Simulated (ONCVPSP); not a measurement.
# V (Z = 23) ONCV: all-electron and pseudo phase curves

V, optimised norm-conserving Vanderbilt (ONCV), made with ONCVPSP 4.0.1 (PBE, scalar-relativistic). Core [Ar], reference 3d3 4s1.75 4p0.25. Waves: 4s: rc 2.30 bohr, ncon 4, nbas 9, qcut 3.2 1/bohr, 1 projector; 4p: rc 3.05 bohr, ncon 3, nbas 6, qcut 3.1 1/bohr, 1 projector; 3d: rc 1.50 bohr, ncon 4, nbas 9, qcut 10.4 1/bohr, local. Local part: the d channel. Core correction: Teter function, fcfact 5.75, rcfact 1.15.

The phase is arctan(r·R′/R) of the radial function R(r), unwrapped; energies in Ha, scanned from -2 to 5 Ha. A pole is an energy at which the radial function vanishes at the test radius. The pseudo phase is shifted by a multiple of π to meet the all-electron one at the reference energy, and phase errors are pseudo minus all-electron; the curves can meet again beyond the range given. Levels narrower than the energy grid can be missing from the lists of poles. n/a: not evaluated, since a narrow level or a reset projector energy made the automatic matching unsafe.

Task: For each channel, where are the poles, and over which energies does the pseudopotential scatter like the atom?

Result:

| channel | radius (bohr) | reference energy (Ha) | poles, all-electron | poles, pseudo | unbroken range about the reference energy with phases within 0.05 rad | phase error 1 Ha above the reference energy (rad) |
| --- | --- | --- | --- | --- | --- | --- |
| s | 2.33 | -0.18 | 1.67 | 0.91, 2.82 | below 0.5 | -0.108 |
| p | 3.10 | -0.06 | 0.80, 3.65 | 0.73, 2.85 | n/a | n/a |
| d | 1.52 | -0.20 | 0.71 | 0.78 | below 1.4 | +0.022 |

Note: ghosts flagged at negative energy: s at -220.2 eV, p at -76.4 eV; no localised positive-energy state flagged. A true bound ghost makes a file unfit for plane-wave use.

Phases in the d channel:

```csv
E (Ha),all-electron,pseudo
-1.98,1.009,1.027
-1.62,0.879,0.902
-1.26,0.643,0.674
-0.90,0.167,0.200
-0.54,-0.567,-0.557
-0.18,-1.092,-1.092
0.18,-1.360,-1.355
0.54,-1.516,-1.502
0.90,-1.626,-1.600
1.26,-1.719,-1.677
1.62,-1.813,-1.746
1.98,-1.925,-1.817
2.34,-2.079,-1.896
2.70,-2.328,-1.996
3.06,-2.760,-2.133
3.42,-3.368,-2.341
3.78,-3.857,-2.671
4.14,-4.137,-3.144
4.50,-4.299,-3.619
4.86,-4.401,-3.951
```

Cost: the ONCVPSP run behind this took 2 s of wall time on one thread (processor not recorded).
